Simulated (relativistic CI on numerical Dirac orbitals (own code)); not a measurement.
**Bk⁴⁹⁺: computed level list**

Computed by Dirac-Coulomb-Breit CI, KLI orbitals optimised for each configuration, model QED, unscaled Slater integrals (own radial code, finite nucleus).

Configurations in the expansion (outside the closed core [Ar] 3d10): 4s2 4p6 4d10 4f2, 4s2 4p6 4d9 4f3, 4s2 4p5 4d10 4f3, 4s2 4p6 4d10 4f 5s, 4s2 4p6 4d10 4f 5p, 4s 4p6 4d10 4f3, 4s2 4p6 4d10 5s2, 4s2 4p6 4d9 4f2 5s, 4s2 4p6 4d10 4f 5d, 4s2 4p6 4d10 5s 5p, 4s2 4p6 4d10 4f 5f, 4s2 4p6 4d9 4f2 5p, 4s2 4p6 4d10 5p 5d, 4s2 4p6 4d10 4f 5g, 4s2 4p6 4d10 4f 6s, 4s2 4p5 4d10 4f2 5s, 4s2 4p6 4d10 4f 6p, 4s2 4p6 4d10 4f 6d, 4s2 4p6 4d10 4f 6f, 4s 4p6 4d10 4f 5s2, 4s2 4p6 4d10 4f 7s, 4s 4p6 4d10 4f2 5s, 4s2 4p6 4d10 4f 7p, 4s 4p6 4d10 4f 5p2, 4s2 4p6 4d10 5p2, 4s2 4p6 4d9 5s 5p2, 4s2 4p6 4d10 5s 5d, 4s2 4p6 4d9 5s2 5d, 4p6 4d10 4f4, 4p6 4d9 4f5, 4p5 4d10 4f5, 4p6 4d9 4f4 5s, 4s2 4p6 4d10 5d2, 4s2 4p6 4d9 5s 5d2, 4p6 4d10 4f2 5s2, 4p6 4d9 4f3 5s2, 4p5 4d10 4f3 5s2, 4p6 4d10 4f 5s2 5p. Double excitations out of closed p, d and f shells are left out; levels of such configurations are missing from the list, as are those of other unlisted configurations, and high levels can miss mixing partners. These lack a partner that the ground configuration has and come out too high: 4s2 4p6 4d9 4f2 5p, 4s2 4p5 4d10 4f2 5s.

The lowest level is 4s2 4p6 4d10 4f2 3H_4, with 80 % of that term; Hund's rules for 4s2 4p6 4d10 4f2 give 3H with J = 4, in agreement.

```tsv
No.	Configuration	Term	J	E (cm⁻¹)	%	Landé g	Lifetime (s)
1	4s2 4p6 4d10 4f2	3H	4	0	80	0.837	
2	4s2 4p6 4d10 4f2	3F	2	40645	70	0.779	5.42e+01
3	4s2 4p6 4d10 4f2	3P	0	149801	75		1.06e-01
4	4s2 4p6 4d10 4f2	3H	5	158572	100	1.026	1.19e-05
5	4s2 4p6 4d10 4f2	1G	4	179575	44	1.057	3.52e-05
6	4s2 4p6 4d10 4f2	3F	3	182512	100	1.076	1.86e-05
7	4s2 4p6 4d10 4f2	1I	6	229644	59	1.061	3.01e-04
8	4s2 4p6 4d10 4f2	3P	2	236971	49	1.161	1.97e-05
9	4s2 4p6 4d10 4f2	3P	1	267255	100	1.494	3.17e-05
10	4s2 4p6 4d10 4f2	3H	6	347906	59	1.091	9.86e-06
11	4s2 4p6 4d10 4f2	3F	4	348512	59	1.134	9.28e-06
12	4s2 4p6 4d10 4f2	3P	2	410652	47	1.205	8.62e-06
13	4s2 4p6 4d10 4f2	1S	0	527282	75		4.26e-06
14	4d9 4f3(4I°)	5H°	4	2537897	26	0.920	4.59e-10
15	4d9 4f3(4I°)	5H°	3	2543100	39	0.737	1.11e-09
16	4d9 4f3(4I°)	5G°	2	2552124	72	0.434	7.76e-10
17	4d9 4f3(4I°)	5I°	5	2562409	22	0.938	5.96e-10
18	4d9 4f3(4I°)	3L°	7	2583868	35	0.947	1.46e-08
19	4d9 4f3(4I°)	3K°	6	2584138	23	0.943	1.22e-08
20	4d9 4f3(2D°)	3D°	2	2585901	28	1.152	4.59e-10
21	4d9 4f3(4F°)	5D°	1	2601031	26	1.195	3.36e-10
22	4d9 4f3(2D°)	3G°	4	2620528	25	1.038	2.32e-09
23	4d9 4f3(2D°)	3F°	3	2635746	24	1.103	1.06e-09
24	4d9 4f3(4G°)	5D°	0	2648787	61		1.05e-09
25	4d9 4f3(4I°)	5H°	5	2680758	41	1.081	1.26e-09
26	4d9 4f3(4G°)	5G°	3	2689838	28	1.023	3.59e-10
27	4d9 4f3(4I°)	5G°	4	2699310	19	1.151	3.03e-10
28	4d9 4f3(2F°)	3H°	5	2699350	23	1.020	1.07e-09
29	4d9 4f3(4I°)	5I°	6	2704180	37	1.098	2.89e-10
30	4d9 4f3(4G°)	5D°	1	2704798	24	1.452	2.77e-10
31	4d9 4f3(4F°)	5D°	3	2705783	33	1.238	2.76e-10
32	4d9 4f3(2K°)	3H°	4	2706172	40	0.976	2.01e-10
33	4d9 4f3(4I°)	5G°	3	2708362	42	0.927	1.24e-10
34	4d9 4f3(4I°)	5L°	8	2709301	49	1.049	1.59e-05
35	4s2 4p6 4d9 4f3	3D°	2	2713843	18	1.106	5.61e-10
36	4d9 4f3(4I°)	5K°	7	2718389	42	1.065	3.27e-09
37	4d9 4f3(2F°)	3G°	4	2728254	19	1.035	5.39e-10
38	4d9 4f3(4I°)	3I°	5	2730092	31	1.028	3.99e-10
39	4d9 4f3(4G°)	5D°	2	2734604	31	1.507	1.46e-10
40	4d9 4f3(2G°)	3F°	3	2740171	33	1.034	9.44e-11
41	4d9 4f3(2K°)	3H°	4	2743032	28	1.027	2.15e-10
42	4d9 4f3(4F°)	5G°	5	2743921	30	1.133	6.58e-10
43	4d9 4f3(2K°)	3M°	9	2746113	31	1.063	1.07e-03
44	4d9 4f3(2G°)	3H°	6	2747548	33	1.078	8.44e-10
45	4d9 4f3(4F°)	3F°	2	2750406	26	1.223	2.99e-10
46	4d9 4f3(4S°)	5D°	4	2755895	27	1.224	3.99e-10
47	4d9 4f3(2K°)	3I°	5	2756263	24	1.052	4.91e-10
48	4d9 4f3(2G°)	3I°	7	2760234	27	1.048	5.36e-10
49	4d9 4f3(2K°)	3M°	10	2760234	42	1.064	3.57e-02
50	4d9 4f3(4I°)	3K°	6	2763182	26	1.038	3.00e-09
51	4d9 4f3(2G°)	3I°	7	2764160	41	1.113	3.87e-10
52	4d9 4f3(4G°)	5D°	1	2765705	35	1.014	8.44e-11
53	4d9 4f3(2H°)	3F°	2	2766027	36	0.793	8.18e-10
54	4d9 4f3(2K°)	1I°	6	2773793	22	1.064	9.91e-10
55	4d9 4f3(4D°)	3P°	0	2774746	48		4.91e-09
56	4d9 4f3(2K°)	3L°	8	2775134	33	1.083	1.12e-04
57	4d9 4f3(4F°)	3H°	4	2778769	30	1.049	2.50e-10
58	4d9 4f3(4F°)	3G°	3	2782984	24	1.074	1.92e-10
59	4d9 4f3(4S°)	3D°	2	2789055	30	1.193	2.78e-09
60	4d9 4f3(4F°)	5H°	6	2791175	27	1.073	1.66e-08
61	4d9 4f3(2G°)	3H°	5	2801279	25	1.019	2.06e-10
62	4d9 4f3(2G°)	3F°	2	2803411	40	0.830	1.02e-10
63	4d9 4f3(2K°)	1L°	8	2806318	27	1.053	1.84e-04
64	4d9 4f3(2G°)	3D°	1	2812674	51	1.019	9.35e-11
65	4d9 4f3(2D°)	3S°	1	2816539	29	1.555	6.22e-11
66	4d9 4f3(2I°)	3G°	3	2817295	39	0.992	1.70e-10
67	4d9 4f3(2I°)	3H°	4	2819577	24	1.043	1.91e-10
68	4d9 4f3(4G°)	5I°	6	2821208	38	1.064	1.00e-08
69	4d9 4f3(4G°)	5D°	0	2825276	57		2.15e-09
70	4d9 4f3(4F°)	3G°	4	2829442	19	1.098	2.18e-10
```

Energies count from the lowest computed level; ° marks odd parity; lifetimes are radiative, by E1, M1, E2, M2, E3 decay to levels of this space only. Percentages are summed over parent terms; the parents shown are those of the largest component, closed shells are left out there.

The mean weight of the leading LS term, summed over parents, in these 70 levels is 40 %, and that of the leading jj configuration (from the same eigenvectors) 92 %, so jj coupling describes them better and the LS labels are nominal.

At this charge energies of transitions that change n are usually good to better than 1 %, and those within a shell (Δn = 0) to a few per cent.

LS names give the leading component of a level, which can be under half, so a name can repeat, a term be missing and a line seem to break the LS rules.

Time and hardware: the run behind this needed 17 s (wall time) on one thread of Arm Neoverse N1. The host was shared with other jobs, which can slow a run.
